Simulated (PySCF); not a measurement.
**Finite-field polarisability of Ti²⁺ (titanium, charge +2)**

[Ar] 3d2, high-spin 3F determinant. All numbers are calculated (PySCF 2.14, no relativity, point nucleus, in aug-cc-pVDZ (7s6p4d2f, 59 functions)). Frozen: [Ar]. Energy changes in a uniform field (μhartree):

```csv
axis,F (au),HF,MP2,CCSD,CCSD(T)
x,0.0071,-101.217,-102.964,-104.161,-104.161
x,0.0142,-405.333,-412.362,-417.237,-417.237
y,0.0071,-101.217,-102.964,-104.161,-104.161
y,0.0142,-405.333,-412.362,-417.237,-417.237
z,0.0071,-101.262,-103.010,-104.206,-104.206
z,0.0142,-406.044,-413.114,-417.961,-417.961
```

Derive α along x at CCSD(T) from the two fields.

With ΔE = −αF²/2 − γF⁴/24, α = −(16 ΔE(F) − ΔE(2F))/(6F²) = 4.131 bohr³.

And the mean polarisability at each level?

HF 4.014, MP2 4.083, CCSD 4.131, CCSD(T) 4.131 bohr³.

A double-zeta set is small for polarisabilities.
